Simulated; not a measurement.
The numbers below are computed, except where a source is named.
All-electron atom: Zr30+ in [Ne].

Code: a radial shooting solver on a logarithmic mesh with Libxc functionals. Model: scalar-relativistic Kohn-Sham, r2SCAN, spin-polarised, spherical densities, finite nucleus; meta-GGA in the generalised Kohn-Sham scheme; Fermi nuclear charge, rms radius 4.2694 fm.

Energy parts (eV):
part                       energy
total                  -79434.877
kinetic                 82093.665
electron-nucleus      -170386.602
Hartree                 10675.603
exchange-correlation    -1817.543

Orbitals (lengths in bohr, moments of r in powers of bohr):
| orbital | occ. | eigenvalue (eV) | <r^2> |
|---|---|---|---|
| 1s | 2 | -19479.30 | 0.001850 |
| 2s | 2 | -4000.811 | 0.02974 |
| 2p | 6 | -3746.714 | 0.02324 |
| 3s | 0 | -1589.230 | 0.1698 |
| 3p | 0 | -1511.788 | 0.1605 |

The highest occupied level is 2p at -3746.7 eV. For comparison, the ionisation energy in NIST's Atomic Spectra Database is 3788 eV (semi-empirical). In exact Kohn-Sham theory the highest level is minus the ionisation energy, but local and semilocal functionals leave it too shallow, through self-interaction and a potential that decays too fast; potentials with the right tail come closer. Summed over all electrons, <r^2> = 0.2026 bohr^2, which gives a Langevin (diamagnetic) susceptibility term of -0.16 x 10^-6 cm^3/mol.

Run time: the run behind this took 0.09 s of wall time on one thread (processor not recorded).
